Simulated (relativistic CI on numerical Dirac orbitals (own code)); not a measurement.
**Sensitivity of the levels of Cf76+ to α and to the nuclear radius**

Calculated at this level of theory: Dirac-Coulomb-Breit CI, separate exchange-only KLI orbitals for each configuration, derivatives by finite differences, unscaled Slater integrals, QED left out (own radial code, finite nucleus).

Configurations in the expansion (outside the closed core [Ne] 3s2): 3p6.3d4, 3p5.3d5, 3p4.3d6, 3p6.3d3.4p, 3p6.3d2.4s2, 3p6.3d2.4s.4p. Levels of other configurations are missing.

With x = (α/α₀)² − 1 an excitation energy changes as ω = ω₀ + qx; K = 2q/ω₀ is the relative enhancement. Terms are leading LS components, so labels can repeat. The field-shift factor is F = δν/δ⟨r²⟩ for the transition from the lowest level.

Lowest level 3p6.3d4 3P_0.

```
        Level  ω₀ (cm⁻¹)   q (cm⁻¹)  F (GHz/fm²)
 3p6.3d4 5D_1    2088256  2.269e+06          228
 3p6.3d4 1G_4    2210041  2.231e+06          230
 3p6.3d4 1D_2    2276076  2.266e+06          233
 3p6.3d4 3F_3    2310069  2.261e+06          233
 3p6.3d4 5D_2    4266074   4.53e+06          458
 3p6.3d4 5D_0    4279787  4.547e+06          460
 3p6.3d4 3H_4    4298431  4.513e+06          459
 3p6.3d4 5D_3    4332615   4.53e+06          460
 3p6.3d4 3H_5    4350512  4.489e+06          459
 3p6.3d4 1I_6    4372488  4.465e+06          459
 3p6.3d4 3D_1    4446811  4.542e+06          463
 3p6.3d4 3F_3    4455904  4.511e+06          462
 3p6.3d4 3G_4    4463731    4.5e+06          462
 3p6.3d4 3F_2    4496131  4.521e+06          463
 3p6.3d4 3F_2    4647305  4.542e+06          468
 3p6.3d4 3F_4    4708267  4.531e+06          468
 3p6.3d4 1D_2    4883816  4.565e+06          474
 3p6.3d4 1S_0    5104572  4.602e+06          481
3p5.3d5 3F°_4    5741610  2.613e+06          433
3p5.3d5 3P°_2    5814975  2.623e+06          433
3p5.3d5 3D°_3    5931066  2.634e+06          437
3p5.3d5 3D°_1    6284057  2.646e+06          446
 3p6.3d4 5D_4    6487435  6.795e+06          690
```

At this charge energies of transitions that change n are usually good to better than 1 %, and those within a shell (Δn = 0) to a few per cent.

(1) Which transition from the lowest level has the largest |K|?

## Answers

(1) 3p6.3d4 5D_1 at 2088256 cm⁻¹, K = 2.17.
